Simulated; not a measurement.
Reaction (redistribution): `[CH3][Cd][Cl]` + `COB(F)[SiH2]F` → `C[O][Cd][Cl]` + `CB(F)[SiH2]F`

Gas-phase electronic energies from the program, PBE0-D4/def2-TZVP geometries. CCSD(T)/CBS is the MP2 limit (def2-TZVPP, def2-QZVPP) plus CCSD(T) − MP2 in def2-TZVPP, frozen cores. DFT in def2-TZVPP. B3LYP here is the variant with VWN-RPA as its local correlation; programs differ in this. def2 core potentials past Kr. For Cd outer-core shells are correlated without core-valence functions, which leaves a few kJ/mol of doubt a bond. One conformer a species, not always the lowest.

**Question.** Is it downhill or uphill in electronic energy at CCSD(T)/CBS, and by how much? (Best estimate.)

**Answer.** The calculation gave: Uphill: ΔE = +1.48 eV.

**Question.** What do these levels give: PBE-D4, r2SCAN-D4, ωB97M-V, B2PLYP, PBE0, B3LYP, HF/def2-TZVPP, MP2/def2-TZVPP, CCSD/def2-TZVPP, HF/def2-QZVPP, SCS-MP2/def2-QZVPP, HF/CBS(def2)? (Best estimate.)

**Answer.** Computed: PBE-D4 1.45, r2SCAN-D4 1.47, ωB97M-V 1.51, B2PLYP 1.50, PBE0 1.48, B3LYP 1.47, HF/def2-TZVPP 1.41, MP2/def2-TZVPP 1.62, CCSD/def2-TZVPP 1.51, HF/def2-QZVPP 1.38, SCS-MP2/def2-QZVPP 1.51, HF/CBS(def2) 1.38 eV.

Largest T1 diagnostic among the species: 0.016.

In def2-TZVPP, CCSD(T) changes the Hartree–Fock value by +0.11 eV (the triples alone add +0.02 eV) and MP2 changes it by +0.20 eV. From PBE to PBE0 (25 % exact exchange), in def2-TZVPP and without D4, ΔE moves by +0.04 eV.

Wall times of runs on species here (6 to 11 atoms): PBE-D4/def2-TZVPP single point (4 runs), 0.9 to 3.1 s each; B97M-V/def2-TZVPP single point (2 runs), 2.8 to 13 s each; MP2/def2-QZVPP single point (4 runs), 3.8 to 39 s each; CCSD(T)/def2-TZVPP single point (4 runs), 25 s to 5.4 min each. They ran on 2 to 4 threads of Arm Neoverse V1 or Intel Xeon Platinum 8488C (where recorded). Some hosts were shared, so the times are rough. The program was a development build.
